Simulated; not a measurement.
CH₅AlBFOS, SMILES `OBS[CH](F)[AlH2]`. Charge 0, multiplicity 1.

```xyz
11

O     0.8413    2.6638   -0.0523
B     0.8744    1.3611    0.2742
S    -0.6467    0.4627    0.7547
C    -0.0672   -1.3252    0.7160
F    -0.6039   -1.9885    1.7831
Al   -0.9140   -1.2573   -1.0677
H    -0.0281    3.0749   -0.0397
H     1.9196    0.7870    0.2671
H     1.0184   -1.2915    0.8230
H    -2.4549   -1.5820   -1.1936
H     0.0611   -0.9049   -2.2649
```

(1) What are the harmonic wavenumbers in cm⁻¹ at PBE0-D4/def2-TZVP (finite differences of forces, unscaled)? (Estimate.)

(2) Is this a minimum?

(3) Give the ideal-gas thermochemistry at 298.15 K and 1 bar (rigid rotor, harmonic oscillator; point group C1, symmetry number 1).

(4) And at 400, 500, 600, 800 and 1000 K?

(5) Rotational constants (cm⁻¹)?

Results:

(1) The calculation gave: 38, 95, 150, 186, 231, 301, 340, 388, 477, 572, 596, 619, 644, 722, 743, 853, 1001, 1048, 1121, 1151, 1320, 1361, 1930, 1952, 2656, 3105, 3859.

(2) Yes, all 27 modes are real.

(3) Zero-point energy 164.2 kJ/mol; H(298) − E = 189.2 kJ/mol; entropy 383.2 J/(mol·K), of which translation 168.8, rotation 118.8, vibration 95.6; G(298) − E = 74.9 kJ/mol. Modes under 100 cm⁻¹ are hindered rotations or soft bends, so the harmonic entropy is rough.

(4) 
```json
{"T (K)": "400", "H − E (kJ/mol)": "203.7", "S (J/mol/K)": "424.9", "G − E (kJ/mol)": "33.7"}
{"T (K)": "500", "H − E (kJ/mol)": "219.9", "S (J/mol/K)": "461.0", "G − E (kJ/mol)": "-10.6"}
{"T (K)": "600", "H − E (kJ/mol)": "237.7", "S (J/mol/K)": "493.3", "G − E (kJ/mol)": "-58.3"}
{"T (K)": "800", "H − E (kJ/mol)": "276.4", "S (J/mol/K)": "548.9", "G − E (kJ/mol)": "-162.8"}
{"T (K)": "1000", "H − E (kJ/mol)": "318.2", "S (J/mol/K)": "595.6", "G − E (kJ/mol)": "-277.3"}
```

(5) 0.1196, 0.04739, 0.03828.

Wall times of runs on this molecule (11 atoms): PBE0-D4/def2-TZVP relaxation, 34 s; PBE0-D4/def2-TZVP vibrational analysis, 2.7 min. They ran on 4 threads of Intel Xeon Platinum 8375C. The hosts were shared, and the program was a development build.
